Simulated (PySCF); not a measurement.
Isomers C5H11NO:

A. SMILES CO/C=C\N(C)C
B. n,2-dimethylpropanamide (CC(C(NC)=O)C)
C. SMILES CC(C)N(C)C=O

Spectrum 1. ¹³C{¹H} NMR (computed): δ 176.7 (C), 40.0 (CH), 26.3 (CH3), 21.9 (CH3).

Spectrum 2. ¹³C{¹H} NMR (computed): δ 162.8 (CH), 42.4 (CH), 29.4 (CH3), 21.3 (CH3).

Spectrum 3. ¹³C{¹H} NMR (computed): δ 129.8 (CH), 123.9 (CH), 60.3 (CH3), 44.4 (CH3).

[PySCF 2.14.0 with density-fitted response routines: PBE0/pcSseg-1 with gauge-including orbitals; GFN2-xTB geometry; non-relativistic Hamiltonian; gas phase; single conformer; one averaged value for each set of equivalent atoms]

δ = σ(ref) − σ, references computed at the same level: ¹³C (186.93 ppm) vs TMS. Acid and N–H amide carbonyl carbons lie up to 10 ppm further downfield in solution (hydrogen bonding). Shifts are as computed. Against solution values, carbons near 30 ppm lie about +3 ppm off and those near 130 ppm about +5 ppm (rms about the fit 2.1 ppm; single classes can miss by 10 ppm). Of 1328 compounds with measured shifts, 309 miss one by over three times the rms of a fit or turn the order of signals round; such compounds aren't used in these exercises. Signals without a measured value on file couldn't be tested in this way; 1H shifts scatter by 0.2 ppm about their fit, and single ones miss by 0.5 ppm.

Which spectrum belongs to which compound?

## Answers

1–B, 2–C, 3–A.

- Spectrum 1 (B): 4 ¹³C signals; δC 176.7 is an amide carbonyl carbon; δC 40.0 is an sp3 CH α to a carbonyl.
- Spectrum 2 (C): 4 ¹³C signals; δC 162.8 is an amide carbonyl carbon; δC 42.4 is an sp3 CH bonded to N.
- Spectrum 3 (A): 4 ¹³C signals; δC 129.8 is an alkene carbon bearing oxygen; δC 123.9 is an alkene carbon bearing nitrogen.

Run times: 3 timed runs behind this (PBE0/pcSseg-1 NMR shielding; inputs of 18 atoms) took 12 to 24 s of wall time each, on one thread of various AMD EPYC and Arm Neoverse processors. The hosts were shared with other jobs.
